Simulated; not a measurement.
Reactions of C2H5BF2, SMILES `FCBCF`.

Computed with an electronic-structure code on PBE0-D4/def2-TZVP structures; ΔE is electronic, products minus reactants. CBS: MP2 limit from def2 TZ/QZ plus the TZ coupled-cluster correction, frozen cores. This one scheme is used for every species. Double bonds are as drawn, so ΔE can hold a change between cis and trans. def2 core potentials past Kr. For Br, Ge, I, Sn outer-core shells are correlated without core-valence functions, which leaves a few kJ/mol of doubt a bond. Scalar relativity is left out up to krypton. Each species was taken in one conformer, which may not be the lowest. Close contacts that the SMILES don't draw, and that count in the energies: Al···F 2.14 Å in `FC[BH][AlH2]`.

```json
{"reaction": "`FCBCF` + `[OH][AlH][Cl]` → `FCBCl` + `[OH][AlH][CH2]F`", "HF/CBS(def2) (kcal/mol)": "28.0"}
{"reaction": "`FCBCF` + `C/C(F)=C\\O` → `OBCF` + `C/C(F)=C/CF`", "HF/CBS(def2) (kcal/mol)": "-49.6"}
{"reaction": "`FCBCF` + `F[SiH](S)I` → `FCBI` + `FC[SiH](F)S`", "HF/CBS(def2) (kcal/mol)": "9.6"}
{"reaction": "`FCBCF` + `ClCCl` → `FCBCl` + `FCCCl`", "HF/CBS(def2) (kcal/mol)": "-34.7"}
{"reaction": "`FCBCF` + `Cl[CH2][SnH3]` → `FC[BH][SnH3]` + `FCCCl`", "HF/CBS(def2) (kcal/mol)": "0.7"}
{"reaction": "`FCBCF` + `C[SiH]([AlH2])Cl` → `FC[BH][AlH2]` + `C[SiH](Cl)CF`", "HF/CBS(def2) (kcal/mol)": "8.7"}
{"reaction": "`FCBCF` + `N[SiH](F)CCl` → `NBCF` + `FC[SiH](F)CCl`", "HF/CBS(def2) (kcal/mol)": "-10.8"}
{"reaction": "`FCBCF` + `BN=C` → `BN=CBCF` + `CF`", "HF/CBS(def2) (kcal/mol)": "-0.6"}
{"reaction": "`FCBCF` + `[F][GeH2][Br]` → `FBCF` + `F[CH2][GeH2][Br]`", "HF/CBS(def2) (kcal/mol)": "-11.2"}
{"reaction": "`FCBCF` + CH₃SH → `CBCF` + `FCS`", "HF/CBS(def2) (kcal/mol)": "-2.7"}
```

Task: Give the CCSD(T)/CBS values in the same order. (Estimate.)

Result: Computed: 24.6, -48.5, 7.1, -33.6, 1.1, 5.0, -14.0, -1.8, -13.5, -3.9 kcal/mol.

Largest T1 diagnostic: 0.016, for `BN=C`.

Wall-clock times of runs on species here (5 to 12 atoms): PBE0-D4/def2-TZVP relaxation (29 runs), 2.7 to 96 s each; PBE0-D4/def2-TZVP vibrational analysis (23 runs), 7.5 s to 3.5 min each. They ran on 2 to 4 threads of various AMD EPYC, Arm Neoverse and Intel Xeon processors (where recorded). Some hosts were shared, so the times are rough. The program was a development build.
